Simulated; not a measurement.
Reactions of CH$_{6}$InNO (`[CH3][In]([NH2])[OH]`).

Program: an electronic-structure code. Geometries: PBE0-D4/def2-TZVP. ΔE: electronic, gas phase. CCSD(T)/CBS is the MP2 limit (def2-TZVPP, def2-QZVPP) plus CCSD(T) − MP2 in def2-TZVPP, frozen cores. This one scheme is used for every species. DFT in def2-TZVPP. No spin–orbit coupling; open shells (•) take unrestricted orbitals. Elements past krypton have def2 core potentials. For Br, In outer-core shells are correlated without core-valence functions, which leaves a few kJ/mol of doubt a bond. Scalar relativity is left out up to krypton. One conformer a species, not always the lowest.

```csv
reaction,r2SCAN-D4 (kJ/mol),CCSD(T)/def2-SVP (kJ/mol),RPA@PBE/def2-TZVPP (kJ/mol),PBE-D4 (kJ/mol)
`[CH3][In]([NH2])[OH]` + H₂O → `[CH3][In]([OH])[OH]` + NH₃,-30,-30,-25,-28
`[CH3][In]([NH2])[OH]` → `[CH3]`• + `[NH2][In][OH]`•,244,261,262,260
`[CH3][In]([NH2])[OH]` + `CC(F)Br` → `[NH2][In]([OH])[Br]` + `CC(C)F`,-170,-195,-160,-159
`[CH3][In]([NH2])[OH]` + H–F → `[CH3][In]([OH])[F]` + NH₃,-67,-68,-53,-63
`[CH3][In]([NH2])[OH]` + CH₄ → `[CH3][In]([CH3])[OH]` + NH₃,33,37,30,29
`[CH3][In]([NH2])[OH]` + HBr → `[CH3][In]([OH])[Br]` + NH₃,-145,-141,-128,-139
`[CH3][In]([NH2])[OH]` + HBr → `[CH3][In]([NH2])[Br]` + H₂O,-117,-115,-106,-113
`[CH3][In]([NH2])[OH]` + `[SiH3]SCS` → `CSCS[SiH3]` + `[NH2][InH][OH]`,18,23,27,17
`[CH3][In]([NH2])[OH]` + `CNC` → `C[N](C)[In]([NH2])[OH]` + CH₄,-15,-27,-18,-13
`[CH3][In]([NH2])[OH]` + NH₃ → `[NH2][In]([NH2])[OH]` + CH₄,-21,-25,-20,-18
```

Question: Give the CCSD(T)/CBS values in the same order. (Estimate.)

Answer: the program gave: -23, 288, -170, -53, 33, -138, -117, 26, -19, -20 kJ/mol.

Largest T1 diagnostic: 0.021, for `[NH2][In][OH]`•.

Wall times of runs on species here (2 to 15 atoms): PBE-D4/def2-TZVPP single point (22 runs), 0.2 to 10 s each on 2 to 4 threads, plus one NVIDIA H100 GPU for one of the runs; PBE0-D4/def2-TZVP vibrational analysis (22 runs), 0.8 s to 7.2 min each on 2 to 4 threads, plus one NVIDIA H100 GPU for 3 of the runs. They ran on various AMD EPYC, Arm Neoverse and Intel Xeon processors (where recorded). Some hosts and some GPUs were shared, so the times are rough. The program was a development build.
